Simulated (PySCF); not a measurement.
Compound: C₅H₁₁ClSi.
SMILES: `[SiH3]C/C=C/CCCl`

Computed, not measured: PySCF, TDDFT PBE0/def2-SVPD, vertical, gas phase, core orbitals frozen in the response. Isolated species at its GFN2-xTB geometry (one conformer only). Torsions of this conformer, `[SiH3:1][CH2:2]/[CH:3]=[CH:4]/[CH2:5][CH2:6][Cl:7]`: Si1–C2–C3–C4 108°, C3–C4–C5–C6 122°, C4–C5–C6–Cl7 -179°.

```json
{"state": "S1", "λ (nm)": "197.0", "E (eV)": "6.29", "f": "0.413", "main configurations (H = HOMO, L = LUMO)": "H→L (81%), H→L+1 (14%)"}
{"state": "S2", "λ (nm)": "191.9", "E (eV)": "6.46", "f": "0.109", "main configurations (H = HOMO, L = LUMO)": "H→L+1 (83%), H→L (13%)"}
{"state": "S3", "λ (nm)": "178.7", "E (eV)": "6.94", "f": "0.022", "main configurations (H = HOMO, L = LUMO)": "H→L+2 (79%), H→L+3 (16%)"}
{"state": "S4", "λ (nm)": "176.5", "E (eV)": "7.03", "f": "0.0026", "main configurations (H = HOMO, L = LUMO)": "H→L+4 (92%)"}
{"state": "S5", "λ (nm)": "175.5", "E (eV)": "7.07", "f": "0.0007", "main configurations (H = HOMO, L = LUMO)": "H-1→L (82%)"}
{"state": "S6", "λ (nm)": "173.7", "E (eV)": "7.14", "f": "0.025", "main configurations (H = HOMO, L = LUMO)": "H-2→L (81%)"}
```

Triplets (Tamm–Dancoff): T1 4.18 eV, H→L (85%); T2 6.25 eV, H→L+1 (90%).

The lowest singlet lies at 6.29 eV (197 nm, vacuum ultraviolet) and is strong; its leading configuration is HOMO→LUMO (81%). The lowest level is also the most intense of those listed (f = 0.413). Löwdin shares by element: HOMO carbon 69% or more, silicon 7% (atoms not listed hold the other 24%); LUMO carbon 47% or more, chlorine 11%, silicon 7% (atoms not listed hold the other 35%). The oscillator strengths of these states sum to 0.572; summed over the whole spectrum of an exact calculation they would give the number of electrons, 72 (Thomas–Reiche–Kuhn). Orbital energies (eV): HOMO-3 -9.60, HOMO-2 -8.47, HOMO-1 -8.41, HOMO -7.14, LUMO -0.19, LUMO+1 0.38, LUMO+2 0.80. The listed states span 0.85 eV, and the widest gap between neighbours is 0.47 eV (S2 to S3). The window holds the lowest 6 singlets.

Run time: the TDDFT PBE0/def2-SVPD run behind this (18 atoms in its input) took 45 s of wall time on one thread of Arm Neoverse V2, with a peak memory of 0.95 GiB. The host was shared with other jobs.
